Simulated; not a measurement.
`F[SiH]([SeH])O[SiH3]` + CH₄ → `C[SiH](F)[SeH]` + `O[SiH3]` at 600 K and 1 bar (formal exchange of groups at the Si–O bond).

Program: an electronic-structure code. Geometries: PBE0-D4/def2-TZVP. ΔE: electronic, gas phase. CBS: MP2 limit from def2 TZ/QZ plus the TZ coupled-cluster correction, frozen cores. This one scheme is used for every species. For Se outer-core shells are correlated without core-valence functions, which leaves a few kJ/mol of doubt a bond. Scalar relativity is left out up to krypton. One conformer a species, not always the lowest.

```json
{"species": "`F[SiH]([SeH])O[SiH3]`", "CCSD(T)/CBS energy (Eh)": "-3157.02257", "H − E (kJ/mol)": "202.8", "S (J/(mol·K))": "507.6"}
{"species": "CH₄", "CCSD(T)/CBS energy (Eh)": "-40.46206", "H − E (kJ/mol)": "140.4", "S (J/(mol·K))": "215.7"}
{"species": "`C[SiH](F)[SeH]`", "CCSD(T)/CBS energy (Eh)": "-2830.74610", "H − E (kJ/mol)": "206.3", "S (J/(mol·K))": "427.2"}
{"species": "`O[SiH3]`", "CCSD(T)/CBS energy (Eh)": "-366.69042", "H − E (kJ/mol)": "135.7", "S (J/(mol·K))": "307.9"}
```

H − E and S are ideal-gas, rigid-rotor, harmonic terms from PBE0-D4/def2-TZVP, for one conformer and one mirror image of each species. 1 Eh = 2625.50 kJ/mol, R = 8.31446 J/(mol·K).

By hand: ΔE, ΔH, ΔS and ΔG.

ΔE = (-2830.74610) + (-366.69042) − (-3157.02257) − (-40.46206) = 0.04811 Eh = 126.3 kJ/mol. Δ(H − E) = 206.3 + 135.7 − 202.8 − 140.4 = -1.2, so ΔH = 125.1 kJ/mol. ΔS = 427.2 + 307.9 − 507.6 − 215.7 = 11.8 J/(mol·K). ΔG = 125.1 − 600 × (11.8)/1000 = 118.0 kJ/mol.

By hand: the equilibrium constant, and the temperature at which ΔG would vanish if ΔH and ΔS stayed fixed.

log₁₀ K = −ΔG/(RT ln 10) = -10.3. ΔG = 0 at ΔH/ΔS = 10602 K, far beyond where these terms or the molecules hold.

The number of gas molecules stays the same, so ΔS is small and ΔH decides. A doubt of 5 kJ/mol in ΔE shifts log₁₀ K by 0.4 here. Other conformers and mirror images would add mixing entropy, several J/(mol·K) or more a flexible species. Modes under 60 cm⁻¹, often nearly free rotors, make the harmonic entropy too high. These are equilibria of isolated gas molecules and say nothing of rates. Largest T1 diagnostic: 0.011 (customary marks: 0.02 for closed shells, 0.045 for open ones).

Wall-clock times of runs on species here (5 to 10 atoms): PBE0-D4/def2-TZVP relaxation (4 runs), 0.85 s to 2.9 min each; PBE0-D4/def2-TZVP vibrational analysis (4 runs), 1.7 s to 2.3 min each. They ran on 2 to 4 threads of Arm Neoverse V2 (where recorded). Some hosts were shared, so the times are rough. The program was a development build.
